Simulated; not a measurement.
Results of a calculation; reference values are marked as such.
Effect of the nuclear size on the nobelium ion No+, [Rn] 5f14 7s1. Code: a radial shooting solver on a logarithmic mesh with Libxc functionals. Model: Dirac Kohn-Sham, exchange-only LDA, spin-unpolarised, spherical densities, finite nucleus; Fermi nuclear charge, rms radius 5.9 fm. The rms radius is varied about that value; shifts are against it.

[
 {"rms radius (fm)": "5.0259", "total energy shift (eV)": "-269", "density at nucleus (e/bohr^3)": "1.621e+07", "1s1/2 shift (meV)": "-100000", "2s1/2 shift (meV)": "-18900", "5p1/2 shift (meV)": "-38.2", "6s1/2 shift (meV)": "-68.7", "6p1/2 shift (meV)": "-4.11", "7s1/2 shift (meV)": "-5.29", "7p1/2 (empty) shift (meV)": "0.741"},
 {"rms radius (fm)": "5.4447", "total energy shift (eV)": "-141", "density at nucleus (e/bohr^3)": "1.529e+07", "1s1/2 shift (meV)": "-52800", "2s1/2 shift (meV)": "-9960", "5p1/2 shift (meV)": "-20.1", "6s1/2 shift (meV)": "-36.1", "6p1/2 shift (meV)": "-2.17", "7s1/2 shift (meV)": "-2.78", "7p1/2 (empty) shift (meV)": "0.389"},
 {"rms radius (fm)": "5.8989", "total energy shift (eV)": "0", "density at nucleus (e/bohr^3)": "1.443e+07", "1s1/2 shift (meV)": "0.000", "2s1/2 shift (meV)": "0.000", "5p1/2 shift (meV)": "0.000", "6s1/2 shift (meV)": "0.000", "6p1/2 shift (meV)": "0.000", "7s1/2 shift (meV)": "0.000", "7p1/2 (empty) shift (meV)": "0.000"},
 {"rms radius (fm)": "6.418", "total energy shift (eV)": "165", "density at nucleus (e/bohr^3)": "1.357e+07", "1s1/2 shift (meV)": "61800", "2s1/2 shift (meV)": "11600", "5p1/2 shift (meV)": "23.7", "6s1/2 shift (meV)": "42.2", "6p1/2 shift (meV)": "2.55", "7s1/2 shift (meV)": "3.25", "7p1/2 (empty) shift (meV)": "-0.453"},
 {"rms radius (fm)": "6.6481", "total energy shift (eV)": "240", "density at nucleus (e/bohr^3)": "1.322e+07", "1s1/2 shift (meV)": "89600", "2s1/2 shift (meV)": "16900", "5p1/2 shift (meV)": "34.4", "6s1/2 shift (meV)": "61.2", "6p1/2 shift (meV)": "3.70", "7s1/2 shift (meV)": "4.71", "7p1/2 (empty) shift (meV)": "-0.657"}
]

Slopes of the eigenvalues against <r^2> in GHz/fm^2, as finite differences over the two radii next to the reference (eigenvalue slopes, not the field-shift constants of lines): 1s1/2 2400000, 2s1/2 452000, 5p1/2 918, 6s1/2 1640, 6p1/2 98.7, 7s1/2 126, 7p1/2 (empty) -17.6.

Timing: 5 timed runs behind this needed 0.24 s of wall time each, on one thread (processor not recorded).
